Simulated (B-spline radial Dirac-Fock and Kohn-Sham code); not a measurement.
# What relativity does to the binding energies of Ra²⁶⁺

System: Ra²⁶⁺ in the configuration [Kr] 4d10 4f14 5s2.

Both columns are ΔSCF binding energies of the configuration average from a B-spline atomic structure program: non-relativistic Hartree-Fock with a point nucleus, and Dirac-Fock with a finite nucleus and the Coulomb interaction alone, averaged over the two j levels with weights 2j+1.

| shell | Hartree-Fock (eV) | Dirac-Fock (eV) | shift (eV) | shift (%) |
| --- | --- | --- | --- | --- |
| 1s | 92829.5 | 105264.6 | +12435.06 | +13.40 |
| 2s | 16624.0 | 20035.2 | +3411.25 | +20.52 |
| 2p | 16056.2 | 17231.4 | +1175.19 | +7.32 |
| 3s | 4658.9 | 5538.1 | +879.24 | +18.87 |
| 3p | 4384.5 | 4726.6 | +342.11 | +7.80 |
| 3d | 3879.7 | 3863.0 | -16.69 | -0.43 |
| 4s | 1643.0 | 1886.1 | +243.11 | +14.80 |
| 4p | 1516.2 | 1610.4 | +94.22 | +6.21 |
| 4d | 1284.7 | 1283.8 | -0.91 | -0.07 |
| 4f | 966.4 | 945.1 | -21.35 | -2.21 |
| 5s | 765.3 | 839.8 | +74.46 | +9.73 |

Relativity binds 1s, 2s, 2p, 3s, 3p, 4s, 4p, 5s more strongly, among those listed most of all 2s in relative terms, and 3d, 4d, 4f more weakly, because the contracted s and p shells screen the nucleus better.

Values without a named source are computed, but for edge energies of neutral atoms, which are taken from tables.
